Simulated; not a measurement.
A set of 12 reactions (isomerisation), with CCSD(T)/CBS values in kJ/mol:

```csv
reaction,ΔE
`CN[SiH2]OC` → `COC(N)[SiH3]`,228.2
`COB(C)F` → `CBC(O)F`,352.3
`O[Si](O)(O)CF` → `O[SiH2]OC(O)F`,179.0
`BCC=N` → `[BH3-]C#[N+]C`,2.8
`N[Si]1(F)COC1` → `N[Si]1(F)CCO1`,-198.0
`CC1=C(F)CC1` → `C#CC(C)(C)F`,28.1
`OC#[C][GeH3]` → `[GeH3][C]1=CO1`,177.6
`CN[SiH](F)OC` → `CC[Si](N)(O)F`,-138.1
`[SiH3][CH]1[NH][AlH]1` → `[AlH2]/[N]=C\[SiH3]`,-63.8
`CC=C1CC1` → `C=C=CCC`,-19.8
`NC([TeH])[SiH2]F` → `C[Te][SiH](N)F`,-196.4
`C=NC(C)O` → `C=C(O)NC`,-8.7
```

Gas-phase electronic energies from the program, PBE0-D4/def2-TZVP geometries. CCSD(T)/CBS adds triple-zeta CCSD(T) − MP2 to the extrapolated MP2 energy (def2 sets, frozen cores). DFT in def2-TZVPP. B3LYP here is the variant with VWN-RPA as its local correlation; programs differ in this. Elements past krypton have def2 core potentials. For Ge, Te outer-core shells are correlated without core-valence functions, which leaves a few kJ/mol of doubt a bond. Scalar relativity is left out up to krypton. One conformer a species, not always the lowest.

Q: Give the mean, mean absolute and largest difference (level minus CCSD(T)/CBS, kJ/mol) for: r2SCAN-D4, B3LYP-D4, ωB97M-V, B2PLYP, PBE, r2SCAN, PBE0, MP2/def2-TZVPP, SCS-MP2/def2-TZVPP, CCSD/def2-TZVPP, CCSD(T)/def2-TZVPP, HF/def2-QZVPP, SCS-MP2/def2-QZVPP, HF/CBS(def2). (Best estimate.)

A: Computed: 
```
             level  mean  mean absolute  largest
         r2SCAN-D4  -2.7            8.6    -20.4
          B3LYP-D4  -2.6            8.7    -18.9
           ωB97M-V  -0.4            5.3      9.9
            B2PLYP  -2.1            5.0    -14.4
               PBE  -3.1           17.4     33.9
            r2SCAN  -2.7            8.6    -20.7
              PBE0   0.9           12.1     37.0
    MP2/def2-TZVPP   1.4            5.8     12.0
SCS-MP2/def2-TZVPP   0.8            5.7     11.9
   CCSD/def2-TZVPP   1.1            4.3     16.1
CCSD(T)/def2-TZVPP  -0.4            3.6     -9.5
     HF/def2-QZVPP   0.9           17.7     49.6
SCS-MP2/def2-QZVPP   1.2            4.5     10.7
      HF/CBS(def2)   1.0           17.8     49.3
```

The largest T1 diagnostic in the set is 0.019, for `[GeH3][C]1=CO1` (customary mark 0.02).

CCSD(T)/CBS is a level of theory with its own doubt, and the functionals carry their triple-zeta basis error, so these figures describe this set and don't rank the functionals.

Wall-clock times of runs on species here (8 to 14 atoms): PBE0-D4/def2-TZVPP single point (24 runs), 1.4 to 18 s each on 2 to 4 threads, plus one NVIDIA H100 GPU for 3 of the runs; B97M-V/def2-TZVPP single point (11 runs), 4.3 to 14 s each on 2 to 4 threads; MP2/def2-QZVPP single point (24 runs), 3.7 to 40 s each on 2 to 4 threads, plus one NVIDIA H100 GPU for 5 of the runs; CCSD(T)/def2-TZVPP single point (24 runs), 3.6 s to 6.3 min each on 2 to 4 threads, plus one NVIDIA H100 GPU for 5 of the runs. They ran on various AMD EPYC, Arm Neoverse and Intel Xeon processors (where recorded). Some hosts and some GPUs were shared, and the program was a development build.
